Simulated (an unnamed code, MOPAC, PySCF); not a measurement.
Constitutional and geometric isomers with formula CHNS. Isolated molecules, 0 K electronic values unless said otherwise. Strings in code marks are SMILES.

Quantity: electronic energy of isomers of CHNS relative to `N=C=S`, in kcal/mol. Semi-empirical values (MOPAC) are differences of heats of formation.

Level 1: frozen-core CCSD(T) with HF/cc-pVQZ and the correlation energy extrapolated as X^-3 from cc-pVTZ and cc-pVQZ // B3LYP-D3(BJ)/def2-TZVP (unnamed code)
Level 2: B3LYP/cc-pVTZ // B3LYP-D3(BJ)/def2-TZVP (unnamed code)
Level 3: PBE-D3(BJ)/def2-TZVP // B3LYP-D3(BJ)/def2-TZVP (PySCF)
Level 4: PM7 // B3LYP-D3(BJ)/def2-TZVP (MOPAC)

| species | level 2 | level 3 | level 4 |
|---|---|---|---|
| `N#CS` | 12.9 | 15.3 | -3.29 |

**Question.** What does level 1 give for each?

**Answer.** 
- `N#CS`: 8.14
